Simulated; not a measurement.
# Strength of the Si–H bond: C2H5BrSi → C2H4BrSi + H

Gas-phase species: C2H5BrSi `C=C[SiH2]Br`, singlet; C2H4BrSi `C=C[SiH]Br`, doublet; H atom, doublet. The bond broken is the one whose loss leaves C2H4BrSi `C=C[SiH]Br`, relaxed to its own shape; its unpaired electron may spread away from that site.

Shapes, held fixed at every level: PBE0-D4/def2-TZVP. Flexible molecules stand in one conformer, not always the lowest. Programs: an electronic-structure code. The zero-point and thermal change to 298 K, harmonic and unscaled (PBE0-D4/def2-TZVP), is -19.1 kJ/mol.

Q: Estimate ΔH(298 K) of this reaction.

A: B2PLYP/def2-TZVPP gives ΔH(298 K) = +369.6 kJ/mol; the levels span +291.7 to +381.1. The median of the levels is +356.4. Hartree–Fock misses the correlation of the pair that is broken and comes out low. No measured value is set beside it here. Spin contamination: C2H4BrSi (⟨S²⟩ up to 0.88). Open shells run unrestricted. Relativity is left out for Br. Outer-core shells of Br are correlated, in sets that cover them unevenly. Core time is wall time times threads, on shared x86 and Arm servers, and rough.

```json
{"level": "HF/def2-SVP", "kind": "Hartree–Fock", "ΔH(298 K) (kJ/mol)": "+291.7", "core time (sum over the molecules)": "–"}
{"level": "SPW92/def2-TZVPP", "kind": "LDA", "ΔH(298 K) (kJ/mol)": "+381.1", "core time (sum over the molecules)": "10 s"}
{"level": "PBE-D4/def2-TZVPP", "kind": "GGA", "ΔH(298 K) (kJ/mol)": "+345.5", "core time (sum over the molecules)": "20 s"}
{"level": "PBE0-D4/def2-TZVPP", "kind": "global hybrid", "ΔH(298 K) (kJ/mol)": "+353.5", "core time (sum over the molecules)": "28 s"}
{"level": "r2SCAN0-D4/def2-TZVPP", "kind": "global hybrid", "ΔH(298 K) (kJ/mol)": "+356.4", "core time (sum over the molecules)": "46 s"}
{"level": "wB97X-V/def2-TZVPP", "kind": "range-separated hybrid", "ΔH(298 K) (kJ/mol)": "+377.7", "core time (sum over the molecules)": "70 s"}
{"level": "B2PLYP/def2-TZVPP", "kind": "double hybrid", "ΔH(298 K) (kJ/mol)": "+369.6", "core time (sum over the molecules)": "47 s"}
```

Timing: 23 timed runs behind this needed 0.05 to 88 s of wall time each (median 2.2 s), on 2 to 4 threads of Intel Xeon 6975P-C or Intel Xeon at 2.6 GHz (where recorded). For example: PBE0/def2-TZVPP single point, 0.1 s on 2 threads; r2SCAN0/def2-TZVPP single point, 0.5 s on 2 threads; r2SCAN0-D4/def2-TZVPP single point (2 runs, 8 to 9 atoms), 3.4 to 4.1 s each on 4 threads; PBE0-D4/def2-TZVP vibrational analysis (2 runs, 8 to 9 atoms), 75 to 88 s each on 4 threads. The times give a sense of scale, and aren't a controlled comparison. Some hosts were shared, and the program was a development build.
